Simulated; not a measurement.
Reactions of GeH$_{7}$NSi$_{2}$, SMILES `[SiH3][N]([SiH3])[GeH]`.

Computed with an electronic-structure code on PBE0-D4/def2-TZVP structures; ΔE is electronic, products minus reactants. CCSD(T)/CBS is the MP2 limit (def2-TZVPP, def2-QZVPP) plus CCSD(T) − MP2 in def2-TZVPP, frozen cores. This one scheme is used for every species, atoms too. DFT in def2-TZVPP. B3LYP here is the variant with VWN-RPA as its local correlation; programs differ in this. No spin–orbit coupling; open shells (•) take unrestricted orbitals. Spin–orbit coupling would lower the free atoms: a little for Si; clearly for Ge. For Ga, Ge outer-core shells are correlated without core-valence functions, so the limit isn't a true one: a few kJ/mol of doubt a bond, and 10 to 20 or more in all where bonds break to atoms. Scalar relativity is left out up to krypton. One conformer a species, not always the lowest.

| reaction | CCSD/CBS(def2) (kcal/mol) | CCSD(T)/def2-SVP (kcal/mol) | B3LYP-D4 (kcal/mol) | PBE-D4 (kcal/mol) | CCSD(T)/CBS(def2) (kcal/mol) |
| --- | --- | --- | --- | --- | --- |
| `[SiH3][N]([SiH3])[GeH]` → Ge• + 7 H• + N• + 2 Si• | 785.1 | 731.0 | 793.7 | 785.2 | 795.0 |
| `[SiH3][N]([SiH3])[GeH]` + `O[SiH3]` → `[SiH3][O][GeH]` + `[SiH3]N[SiH3]` | -1.8 | -2.2 | -2.7 | -0.9 | -0.9 |
| `[SiH3][N]([SiH3])[GeH]` + `O[Si]Cl` → `[OH][GeH]` + `[SiH3]N([SiH3])[Si]Cl` | 8.4 | 5.5 | 7.3 | 6.3 | 7.9 |
| `[SiH3][N]([SiH3])[GeH]` + `CNC` → `C[N](C)[GeH]` + `[SiH3]N[SiH3]` | -2.1 | -2.9 | -2.5 | -2.9 | -2.4 |
| `[SiH3][N]([SiH3])[GeH]` + CH₃OH → `C[O][GeH]` + `[SiH3]N[SiH3]` | -1.0 | -1.2 | -2.6 | -1.9 | -0.5 |
| `[SiH3][N]([SiH3])[GeH]` + `C[CH](C)[GaH2]` → `C[CH](C)[GeH]` + `[SiH3][N]([SiH3])[GaH2]` | 2.5 | 2.5 | 3.9 | 4.2 | 2.7 |
| `[SiH3][N]([SiH3])[GeH]` + H–F → `[F][GeH]` + `[SiH3]N[SiH3]` | -4.0 | -4.6 | -6.3 | -4.7 | -2.5 |
| `[SiH3][N]([SiH3])[GeH]` + H₂ → `[GeH2]` + `[SiH3]N[SiH3]` | 15.5 | 15.3 | 16.8 | 18.3 | 18.0 |
| `[SiH3][N]([SiH3])[GeH]` + HCl → `[Cl][GeH]` + `[SiH3]N[SiH3]` | -9.0 | -5.9 | -10.2 | -9.5 | -7.7 |

Largest T1 diagnostic: 0.016, for `C[O][GeH]`.

Wall-clock times of runs on species here (2 to 13 atoms): PBE0-D4/def2-TZVPP single point (20 runs), 0.05 to 4.9 s each; B3LYP-D4/def2-TZVPP single point (20 runs), 0.1 to 7 s each; PBE0-D4/def2-TZVP relaxation (20 runs), 0.15 s to 1.8 min each; PBE0-D4/def2-TZVP vibrational analysis (20 runs), 0.15 s to 2.8 min each. They ran on 2 to 4 threads of various AMD EPYC, Arm Neoverse and Intel Xeon processors (where recorded). Some hosts were shared, and the program was a development build.
